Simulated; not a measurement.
Reactions of `O[Si](O)(O)[TeH]`.

Program: an electronic-structure code. Geometries: PBE0-D4/def2-TZVP. ΔE: electronic, gas phase. CBS: MP2 limit from def2 TZ/QZ plus the TZ coupled-cluster correction, frozen cores. This one scheme is used for every species. Elements past krypton have def2 core potentials. For Se, Te outer-core shells are correlated without core-valence functions, which leaves a few kJ/mol of doubt a bond. Scalar relativity is left out up to krypton. One conformer a species, not always the lowest.

| reaction | CCSD/CBS(def2) (eV) |
| --- | --- |
| `O[Si](O)(O)[TeH]` + CH₃OH → `CO[Si](O)(O)O` + H₂Te | -0.62 |
| `O[Si](O)(O)[TeH]` + `OC(F)[SeH]` → `O[Si](O)(O)[SeH]` + `OC(F)[TeH]` | -0.09 |
| `O[Si](O)(O)[TeH]` + NH₃ → `N[Si](O)(O)[TeH]` + H₂O | 0.39 |
| `O[Si](O)(O)[TeH]` + H₂S → `O[Si](O)(O)S` + H₂Te | -0.08 |
| `O[Si](O)(O)[TeH]` + H₂O → orthosilicic acid + H₂Te | -0.68 |
| `O[Si](O)(O)[TeH]` + `FC1C=N1` → `FC1N=C1[TeH]` + `O[SiH](O)O` | 0.69 |
| `O[Si](O)(O)[TeH]` + `O[SiH2]S` → `O[SiH2]S[Si](O)(O)O` + H₂Te | -0.17 |
| `O[Si](O)(O)[TeH]` + `BO` → `BO[Si](O)(O)O` + H₂Te | -0.56 |
| `O[Si](O)(O)[TeH]` + `C=CSBO` → `OB[TeH]` + `C=CS[Si](O)(O)O` | 0.15 |
| `O[Si](O)(O)[TeH]` + `C[SiH2]F` → `F[SiH2]C[TeH]` + `O[SiH](O)O` | 0.92 |

Task: Give the CCSD(T)/CBS values in the same order. (Estimate.)

Result: the program gave: -0.58, -0.10, 0.38, -0.07, -0.63, 0.67, -0.20, -0.52, 0.13, 0.91 eV.

Largest T1 diagnostic: 0.014, for `BO`.

Wall times of runs on species here (3 to 13 atoms): PBE0-D4/def2-TZVP relaxation (25 runs), 0.6 s to 2 min each on 2 to 4 threads, plus one NVIDIA H100 GPU for 3 of the runs; PBE0-D4/def2-TZVP vibrational analysis (20 runs), 0.8 s to 5.5 min each on 2 to 4 threads. They ran on various AMD EPYC, Arm Neoverse and Intel Xeon processors (where recorded). Some hosts and some GPUs were shared, and the program was a development build.
